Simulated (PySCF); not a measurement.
**Fine-structure interval of Hs⁹⁵⁺ by level of theory**

Hs⁹⁵⁺ [Ne] 3s2 3p1 [3p1/2^1, M_J = 1/2] → Hs⁹⁵⁺ [Ne] 3s2 3p1 [3p3/2^1, M_J = 3/2], as a difference of total energies. Computed with PySCF 2.14 in an even-tempered Gaussian basis (17 s from 46 bohr⁻², ratio 2.4; 15 p from 60 bohr⁻², ratio 2.4; 4 d from 190 bohr⁻², ratio 2.6; 4 f from 290 bohr⁻², ratio 2.6), with the two-component X2C-1e Hamiltonian. Correlated levels: 1s2 frozen; the 48 highest virtual spinors dropped. "Screened" scales the spin-orbit matrix elements by Boettger's factors to mimic the two-electron term; Breit and QED terms are absent.

| method | fine-structure interval (cm⁻¹) |
| --- | --- |
| GHF (screened spin-orbit) | 20001000 |
| GMP2 (screened spin-orbit) | 19987000 |
| GHF (bare spin-orbit) | 20511000 |
